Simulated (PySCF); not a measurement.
AtO and its ions

B3LYP; At def2-SVPD with ECP60, O def2-SVPD; scalar-relativistic core potentials (PySCF 2.14). Neutral (UKS): doublet (π ↑), Re = 2.039 Å, ωe = 600 cm⁻¹, De = 2.16 eV, HOMO -6.95 eV, LUMO -4.69 eV.

AtO⁻ (UKS): singlet (closed shell), Re = 2.103 Å, ωe = 530 cm⁻¹. The energies at the minima are -337.64226 hartree for AtO and -337.73119 for AtO⁻.

(1) Work out the adiabatic electron affinity, without and with harmonic zero-point energies (1 hartree = 27.2114 eV, 1 eV = 8065.5 cm⁻¹), and the change of the bond length.

Spin–orbit coupling is left out, which matters for elements this heavy, above all for dissociation energies. States were picked by a PBE0 search and need not be the measured ground states.

## Answers

(1) At B3LYP: 0.08893 hartree = 2.420 eV between the minima; the zero-point term (600.0 − 530.0)/2 cm⁻¹ = +0.004 eV makes it 2.424 eV. Re changes by +6.4 pm against the neutral. The electron enters a π orbital, and the longer bond of the ion fits an antibonding orbital, or a change in how ionic the bond is.
